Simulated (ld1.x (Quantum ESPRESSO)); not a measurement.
# Scattering properties, PAW potential for Pt

```
Element                 : Pt
Generator               : ld1.x (Quantum ESPRESSO) 7.5
Type                    : PAW
Functional              : PBEsol
Relativity              : scalar-relativistic
Frozen core             : [Kr] 4d10 4f14 5s2
Valence charge          : 16
Reference configuration : 5p6 5d9 6s0 6p1
Partial waves           : 6s (bound, empty): rcut 1.90, rcutus 2.00 bohr; 6s channel at 2 Ry: rcut 1.90, rcutus 2.00 bohr; 5p (bound): rcut 1.45, rcutus 1.70 bohr; 6p (bound): rcut 1.45, rcutus 1.70 bohr; 5d (bound): rcut 1.40, rcutus 1.85 bohr; 5d channel at -0.1 Ry: rcut 1.40, rcutus 1.85 bohr
Local potential         : all-electron potential smoothed inside 1.50 bohr (lloc = -1)
Core correction         : a·sin(br)/r model core inside 1.40 bohr
Augmentation charge     : BESSEL, radius 1.40 bohr
```

The phase is arctan(r·u′/u) with u = r·R(r), unwrapped; energies in Ry, scanned from -6 to 5 Ry. A pole is an energy at which the radial function vanishes at the test radius. The pseudo phase is shifted by a multiple of π to meet the all-electron one at the reference energy, and phase errors are pseudo minus all-electron; the curves can meet again beyond the range given. Levels narrower than the energy grid can be missing from the lists of poles.

```csv
channel,radius (bohr),reference energy (Ry),"poles, all-electron","poles, pseudo",unbroken range about the reference energy with phases within 0.05 rad,phase error 1 Ry above the reference energy (rad)
s,2.20,-0.53,3.79,3.69,the whole range,-0.005
p,2.20,-0.13,-4.09,-4.09,the whole range,+0.000
d,2.20,-0.60,0.29,0.29,below 3.8,-0.000
```

The ghost test of this file was not conclusive. Its overlap operator is not positive definite in a basis up to 400 Ry (lowest eigenvalue s -0.06, p -0.03), so the file is unfit for use: the generalised eigenproblem breaks down once the basis is large enough, and its test numbers describe a broken file.

Phases in the s channel:

```
E (Ry)  all-electron  pseudo
 -6.00         1.370   1.357
 -5.74         1.362   1.351
 -5.48         1.355   1.344
 -5.22         1.346   1.337
 -4.96         1.338   1.329
 -4.70         1.328   1.320
 -4.44         1.318   1.310
 -4.18         1.306   1.299
 -3.92         1.294   1.287
 -3.66         1.279   1.273
 -3.40         1.263   1.256
 -3.14         1.244   1.238
 -2.88         1.221   1.216
 -2.62         1.194   1.189
 -2.36         1.162   1.157
 -2.10         1.121   1.117
 -1.84         1.070   1.066
 -1.58         1.003   0.999
 -1.32         0.911   0.908
 -1.06         0.781   0.780
 -0.80         0.592   0.591
 -0.54         0.315   0.315
 -0.28        -0.051  -0.052
 -0.02        -0.437  -0.440
  0.24        -0.748  -0.752
  0.50        -0.965  -0.970
  0.76        -1.114  -1.118
  1.02        -1.217  -1.221
  1.28        -1.293  -1.295
  1.54        -1.350  -1.351
  1.80        -1.395  -1.395
  2.06        -1.431  -1.431
  2.32        -1.461  -1.462
  2.58        -1.487  -1.488
  2.84        -1.509  -1.511
  3.10        -1.528  -1.531
  3.36        -1.545  -1.550
  3.62        -1.561  -1.567
  3.88        -1.576  -1.582
  4.14        -1.589  -1.597
  4.40        -1.602  -1.610
  4.66        -1.615  -1.624
  4.92        -1.627  -1.637
```

Run time: the run behind this took 2.6 s of wall time on one thread (processor not recorded).
